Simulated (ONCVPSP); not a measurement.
Wu-Cohen ONCV dataset for Sb (Z = 51), fully relativistic all-electron reference.

Input for ONCVPSP 4.0.1:

```
# ATOM AND REFERENCE CONFIGURATION
# atsym  z   nc   nv     iexc    psfile
  Sb 51.00    9    2  -118130      upf
#
#   n    l    f
    1    0    2.00
    2    0    2.00
    2    1    6.00
    3    0    2.00
    3    1    6.00
    3    2   10.00
    4    0    2.00
    4    1    6.00
    4    2   10.00
    5    0    2.00
    5    1    1.00
#
# PSEUDOPOTENTIAL AND OPTIMIZATION
# lmax
    1
#
#   l,   rc,      ep,       ncon, nbas, qcut
    0    1.85    0.00    4    7    3.80
    1    1.65    0.00    3    7    4.00
#
# LOCAL POTENTIAL
# lloc, lpopt,  rc(5),   dvloc0
    4    3    1.50    0.00
#
# VANDERBILT-KLEINMAN-BYLANDER PROJECTORs
# l, nproj, debl
    0    2    1.30
    1    1    2.80
#
# MODEL CORE CHARGE
# icmod, fcfact, rcfact
    4    0.30    0.00
#
# LOG DERIVATIVE ANALYSIS
# epsh1, epsh2, depsh
   -3.00    5.00    0.02
#
# OUTPUT GRID
# rlmax, drl
    6.00    0.01
#
# TEST CONFIGURATIONS
# ncnf
    4
# nvcnf
#   n    l    f
    2
    5    0    2.00
    5    1    3.00
#
    2
    5    0    2.00
    5    1    2.00
#
    2
    5    0    2.00
    5    1    0.00
#
    2
    5    0    1.00
    5    1    0.00
#
```

Command:

```bash
oncvpspr.x < Sb.dat > Sb.out
```

Resulting log (shortened: citation, most of the input echo, consistency checks and plot data are left out):

```
ONCVPSP  (Optimized Norm-Conservinng Vanderbilt PSeudopotential)
relativistic version 4.0.1

#   n    l    f        energy (Ha)
    1    0    2.00    -1.1134990D+03
    2    0    2.00    -1.6996619D+02
    2    1    6.00    -1.4982733D+02    -1.5908289D+02
    3    0    2.00    -3.3865247D+01
    3    1    6.00    -2.7705879D+01    -2.9413321D+01
    3    2   10.00    -1.9478383D+01    -1.9833244D+01
    4    0    2.00    -6.1392405D+00
    4    1    6.00    -4.3156993D+00    -4.6327220D+00
    4    2   10.00    -1.8860017D+00    -1.9320676D+00
    5    0    2.00    -1.0858775D+00
    5    1    1.00    -7.3055063D-01    -7.6342787D-01

Reference configufation results
  iterations    25
  all-electron total energy (Ha)   -6.48183833D+03

Begin loop to  construct optimized pseudo wave functions
and semi-local pseudopoentials for all angular momenta

   Wellstate for l =  0  n =  7 kap= -1
     eigenvalue =   0.2141
     asymptotic potential =   0.7141
     half-point radius =  6.4063

Calculating optimized projector #   1

 for l=   0

    Fraction of norm inside rc  0.392914
    Optimizing pswf for qcut=   3.80 a_B^-1,  ecut=   7.21 Ha
    Residual kinetic energy error=  1.02D-03 Ha
 ERROR pspot:  first pseudo wave function has node,          program will stop
 ERROR pspot: try changing psp parameters for this l
```

The run stopped because the optimised pseudo-wave of the first projector has a node, so the radial equation cannot be inverted for a potential.

The run took about 0.2 s on one core of a shared server CPU.
